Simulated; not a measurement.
Cost and result for the atomization energy of CH$_{9}$GeNSi (`[CH3][GeH2][SiH2]N`) (13 atoms, 12 bonds).

```
atom   x (Å)   y (Å)   z (Å)
  C1  -2.055   0.121  -0.164
 Ge2  -0.372   0.887  -0.825
 Si3   1.494  -0.482  -0.221
  N4   1.693  -0.757   1.473
  H5  -2.015   0.003   0.919
  H6  -2.228  -0.857  -0.615
  H7  -2.894   0.772  -0.411
  H8  -0.208   2.302  -0.222
  H9  -0.466   1.063  -2.358
 H10   1.320  -1.819  -0.855
 H11   2.741   0.147  -0.736
 H12   1.917   0.018   2.077
 H13   1.072  -1.399   1.939
```

The species carries charge 0 and has multiplicity 1. Correlated methods include outer-core shells of Ge, which these sets cover unevenly. Scalar relativity is left out up to krypton. All single points use the PBE0-D4/def2-TZVP geometry. It is one conformer, not always the lowest. Program: an electronic-structure code. All runs use 4 threads of an Intel Xeon Platinum 8259CL on a shared host. Times are those of one run each, without the atoms' runs, and a repeat can differ threefold. Electronic energies, without spin–orbit coupling; frozen cores. CCSD(T)/CBS adds CCSD(T) − MP2 in def2-TZVPP to the MP2 limit, and its time is that of the two runs behind it. T1 = 0.011. With those shells the extrapolation isn't a true limit. B3LYP takes the VWN-RPA correlation (the form of Gaussian; ORCA's B3LYP/G). HSE06 is the plane-wave form, built on full-range PBE exchange.

CCSD(T)/CBS is a level of theory with its own doubt, some kJ/mol a heavy atom from the limit and from the frozen cores, so smaller differences don't rank the functionals.

| level | functions | wall time | atomization (kJ/mol) | difference from CCSD(T)/CBS | per bond |
| --- | --- | --- | --- | --- | --- |
| BLYP-D4/def2-TZVPP | 278 | 2.3 s | 4171.0 | -44.7 | -3.7 |
| PBE-D4/def2-TZVPP (with forces) | 278 | 3 s | 4210.4 | -5.3 | -0.4 |
| BHLYP-D4/def2-TZVPP | 278 | 4.2 s | 4129.4 | -86.3 | -7.2 |
| HSE06-D4/def2-TZVPP | 278 | 4.5 s | 4176.9 | -38.8 | -3.2 |
| CAM-B3LYP-D4/def2-TZVPP | 278 | 5 s | 4221.5 | 5.8 | 0.5 |
| B3LYP-D4/def2-TZVPP (with forces) | 278 | 6.5 s | 4204.7 | -11.0 | -0.9 |
| B2PLYP/def2-TZVPP | 278 | 7.5 s | 4151.9 | -63.8 | -5.3 |
| PBE-QIDH/def2-TZVPP | 278 | 7.5 s | 4158.5 | -57.2 | -4.8 |
| CCSD(T)/def2-SVP | 123 | 8 s | 3926.4 | -289.3 | -24.1 |
| B97M-V/def2-TZVPP | 278 | 9 s | 4223.2 | 7.5 | 0.6 |
| MP2/def2-QZVPP | 543 | 29 s | 4161.2 | -54.5 | -4.5 |
| CCSD(T)/def2-TZVPP | 278 | 3 min | 4114.4 | -101.3 | -8.4 |
| CCSD(T)/CBS(def2) | – | 3.5 min | 4215.7 | 0.0 | 0.0 |

From PBE to PBE0 (25 % exact exchange), in def2-TZVPP and without D4, the atomization energy moves by −31.4 kJ/mol: exact exchange takes away binding that semilocal exchange gives to molecules. At CCSD(T), def2-SVP lies −289.3 kJ/mol from the extrapolated value and def2-TZVPP −101.2 kJ/mol: correlation converges slowly with the basis, and small sets miss more of it in the bonded molecule than in its fragments. Leaving LDA and LC-ωPBE aside and taking each functional with its dispersion term where it has one, the values, not all of them listed here, spread over 100.0 kJ/mol, from BHLYP-D4 to ωB97X-V. LDA lies +526.8 kJ/mol from PBE without D4, its usual overbinding.

For some Ge, Se and Sn compounds the MP2-based and the directly extrapolated limit differ by 10 to 25 kJ/mol.
